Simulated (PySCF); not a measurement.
Zn(SiH3)2 (singlet state).
Geometry (PBE0-D3(BJ)/def2-SVP, Å), atoms numbered from 1 in this order:
```
atom  x, y, z in Å
Zn1    0.009    0.008    0.000
Si2    0.001   -0.016    2.394
H3     0.902   -1.078    2.951
H4    -1.368   -0.277    2.950
H5     0.460    1.288    2.977
Si6    0.002    0.018   -2.394
H7     1.337    0.395   -2.966
H8    -0.996    0.990   -2.951
H9    -0.346   -1.328   -2.961
```

Computed at PBE0/pcSseg-1 (pcSseg-2 on Zn) (PySCF, non-relativistic), with Q(67Zn) = 0.15 b: Zn1, 67Zn (I = 5/2): χzz = -100.1 MHz, η = 0.000.

Find the zero-field quadrupole resonance frequencies of 67Zn at Zn1.

From the eigenvalues of H = χ/[4I(2I − 1)] × [3Iz² − I(I + 1) + η(Ix² − Iy²)], steps between neighbouring levels, labelled as for η = 0: ±1/2↔±3/2 15.02 MHz, ±3/2↔±5/2 30.03 MHz (zinc bonded to 2 Si).

In a crystal, neighbours and librations shift these lines. Isolated species at its PBE0-D3(BJ)/def2-SVP geometry, gas phase. These gradients aren't converged with respect to the basis. Field gradients at transition-metal nuclei can change strongly with the functional.

Run time: the PBE0/pcSseg-1 Zn:pcSseg-2 NMR shielding run behind this (9 atoms in its input) took 9.9 s (wall time) on one thread (processor not recorded).
